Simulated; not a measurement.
Values are calculated unless marked as measured or tabulated.
All-electron atom: Bk XXXVI in [Kr] 4d9.75 4f14 5s2 5p0.25 (fractional occupations, a model configuration). Code: a radial shooting solver on a logarithmic mesh with Libxc functionals. Model: Dirac Kohn-Sham, PBE, spin-unpolarised, spherical densities, finite nucleus; open shells fill j = l - 1/2 first; Fermi nuclear charge, rms radius 5.82 fm (estimated from 0.836 A^(1/3) + 0.57 fm).

Unscreened Slater integrals over Kohn-Sham orbitals (eV). Large and small components are both included. Empty in this configuration: 5p3/2.

| integral | value |
|---|---|
| F0(5p1/2,5p1/2) | 43.486 |
| F0(5p1/2,5s1/2) | 43.805 |
| G1(5p1/2,5s1/2) | 30.109 |
| F0(5p1/2,4f7/2) | 52.186 |
| G4(5p1/2,4f7/2) | 5.6871 |
| F0(5p1/2,4f5/2) | 52.352 |
| G2(5p1/2,4f5/2) | 6.0458 |
| F0(5p1/2,5p3/2) | 41.459 |
| G2(5p1/2,5p3/2) | 20.668 |
| F0(5s1/2,5s1/2) | 44.141 |
| F0(5s1/2,4f7/2) | 52.745 |
| G3(5s1/2,4f7/2) | 6.1506 |
| F0(5s1/2,4f5/2) | 52.910 |
| G3(5s1/2,4f5/2) | 6.0108 |
| F0(5s1/2,5p3/2) | 41.725 |
| G1(5s1/2,5p3/2) | 26.596 |
| F0(4f7/2,4f7/2) | 79.296 |
| F2(4f7/2,4f7/2) | 41.668 |
| F4(4f7/2,4f7/2) | 27.101 |
| F6(4f7/2,4f7/2) | 19.797 |
| F0(4f7/2,4f5/2) | 79.886 |
| F2(4f7/2,4f5/2) | 41.895 |
| F4(4f7/2,4f5/2) | 27.229 |
| G2(4f7/2,4f5/2) | 41.424 |
| G4(4f7/2,4f5/2) | 26.937 |
| G6(4f7/2,4f5/2) | 19.676 |
| F0(4f7/2,5p3/2) | 48.644 |
| F2(4f7/2,5p3/2) | 16.136 |
| G2(4f7/2,5p3/2) | 4.7037 |
| G4(4f7/2,5p3/2) | 4.5100 |
| F0(4f5/2,4f5/2) | 80.495 |
| F2(4f5/2,4f5/2) | 42.145 |
| F4(4f5/2,4f5/2) | 27.377 |
| F0(4f5/2,5p3/2) | 48.785 |
| F2(4f5/2,5p3/2) | 15.967 |
| G2(4f5/2,5p3/2) | 4.6151 |
| G4(4f5/2,5p3/2) | 4.4265 |
| F0(5p3/2,5p3/2) | 39.813 |
| F2(5p3/2,5p3/2) | 21.287 |

Timing: the calculation behind this took 0.13 s (wall time) on one thread (processor not recorded).
